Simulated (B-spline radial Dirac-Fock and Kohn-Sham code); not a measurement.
**X-ray lines that fill the K vacancy in Cm⁴⁺**

System: the Cm⁴⁺ ion, configuration [Rn] 5f6, inside a Watson sphere of charge -4 and radius 1.8 Å (a model of the Madelung potential; inside it an electron's potential energy is raised by 32.0 eV).

The computed values come from a radial B-spline solver: one-electron (LDA, Dirac) transition rates at Dirac-Fock energies.

```
line  multipole  energy (eV)  rate (s⁻¹)  share (%)
K-L1         M1     103697.3    2.60e+14      0.159
K-L2         E1     104577.1    4.93e+16       30.1
K-L3         E1     109259.4    7.74e+16       47.3
K-M1         M1     121883.4    8.37e+13     0.0512
K-M2         E1     122282.1    8.88e+15       5.42
K-M3         E1     123382.0    1.77e+16       10.8
K-M4         E2     124001.9    3.45e+14      0.211
K-M5         E2     124216.8    3.84e+14      0.235
K-N1         M1     126537.4    2.49e+13     0.0152
K-N2         E1     126720.1    2.25e+15       1.37
K-N3         E1     127015.6    4.67e+15       2.86
K-N4         E2     127304.7    1.05e+14     0.0640
K-N5         E2     127358.3    1.17e+14     0.0716
K-O2         E1     127915.2    5.68e+14      0.347
K-O3         E1     127987.8    1.18e+15      0.720
K-O4         E2     128101.1    2.35e+13     0.0143
K-O5         E2     128112.1    2.60e+13     0.0159
K-P2         E1     128203.1    1.10e+14     0.0671
K-P3         E1     128216.8    2.18e+14      0.133
```

The listed lines hold 100.0 % of the radiative rate. The radiative width is 108 eV in the length form and 110 eV in the velocity form; the two differ because the transition energies are not eigenvalue differences of the potential that gave the orbitals. Kα2/Kα1 is 0.637 and Kβ/Kα is 0.289.
